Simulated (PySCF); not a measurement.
Cl3Pb (SMILES [Cl][Pb-]([Cl])[Cl]), charge -1, singlet, geometry from GFN2-xTB (such geometries of metal compounds can be far from the true shape) (core potentials on Pb).

Here is a job for PySCF.
```python
from pyscf import gto, scf, dft

mol = gto.M(
    atom='''
Pb   -0.003618    0.007159    0.424086
Cl    2.271127   -0.563430   -0.653220
Cl   -0.648528    2.226126   -0.725219
Cl   -1.605147   -1.697227   -0.667150
''',
    basis='def2-svp',
    ecp={'Pb': 'def2-svp'},
    charge=-1,
    spin=0,
    verbose=4,
)

mf = dft.RKS(mol)
mf.xc = 'tpss'
mf.kernel()
```

Q: Estimate the Mulliken (on the basis functions themselves) charges in atom order that TPSS/def2-SVP (PySCF) returns for this input.

A: Pb1 0.49, Cl2 -0.50, Cl3 -0.50, Cl4 -0.50

Q: Give the number of basis functions at the level TPSS/def2-SVP.

A: 80

Q: What HOMO energy does TPSS/def2-SVP give?

A: -1.55 eV
